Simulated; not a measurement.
Values are calculated unless marked as measured or tabulated.
Trend from Be to Ra: ionisation energy by Delta-SCF between NIST ground configurations, and size. Level of theory: Dirac Kohn-Sham, BLYP, spin-unpolarised, spherical densities, finite nucleus; Fermi nuclear charge, rms radius of each element as measured or else 0.836 A^(1/3) + 0.57 fm (a radial shooting solver on a logarithmic mesh with Libxc functionals).

| species | configuration | configuration of the ion | IE (eV) | NIST (eV) | kind | outermost | <r> outermost (bohr) | r at 0.001 e/bohr^3 (bohr) |
|---|---|---|---|---|---|---|---|---|
| Be | [He] 2s2 | [He] 2s1 | 9.439 | 9.323 | exp. | 2s1/2 | 2.60 | 4.13 |
| Mg | [Ne] 3s2 | [Ne] 3s1 | 7.894 | 7.646 | exp. | 3s1/2 | 3.14 | 4.51 |
| Ca | [Ar] 4s2 | [Ar] 4s1 | 6.230 | 6.113 | exp. | 4s1/2 | 4.00 | 5.05 |
| Sr | [Kr] 5s2 | [Kr] 5s1 | 5.808 | 5.695 | exp. | 5s1/2 | 4.31 | 5.23 |
| Ba | [Xe] 6s2 | [Xe] 6s1 | 5.272 | 5.212 | exp. | 6s1/2 | 4.77 | 5.48 |
| Ra | [Rn] 7s2 | [Rn] 7s1 | 5.355 | 5.278 | exp. | 7s1/2 | 4.74 | 5.50 |

Reference values: NIST Atomic Spectra Database (measured). Spin polarisation and multiplet splitting are left out, so open shells lie too high by an amount that depends on their filling.

Beside tabulated values, note that spin-unpolarised runs miss the spin-polarisation part of the exchange energy of open shells.

Timing: 12 timed runs behind this took 0.05 to 0.23 s of wall time each (median 0.13 s), on one thread (processor not recorded).
